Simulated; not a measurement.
Exchange energies: the exact (Fock) value of the Kohn-Sham orbitals and density-functional approximations, in hartree. Species: Xe [Xe]; Ra [Rn] 7s2. All-electron calculation, non-relativistic Kohn-Sham, PBE, spin-polarised, spherical densities, point nucleus. Program: a radial shooting solver on a logarithmic mesh with Libxc functionals. Every spin shell is full or empty, so the densities are truly spherical. Functionals are evaluated on that one density, not self-consistently.

| functional | Xe | Ra |
|---|---|---|
| exact | -179.029 | -401.304 |
| LDA | -170.57 | -386.51 |
| B88 | -179.04 | -401.39 |
| revPBE | -178.47 | -400.10 |
| RPBE | -178.55 | -400.23 |
| AM05 | -171.11 | -387.22 |
| B86b | -178.97 | -401.12 |
| G96 | -179.63 | -403.02 |
| r2SCAN | -178.80 | -400.35 |
| Tao-Mo | -177.53 | -397.81 |
| MVS | -179.13 | -401.40 |

Of two timed runs behind this, the shorter needed 0.33 s of wall time and the longer 0.46 s, on one thread (processor not recorded).
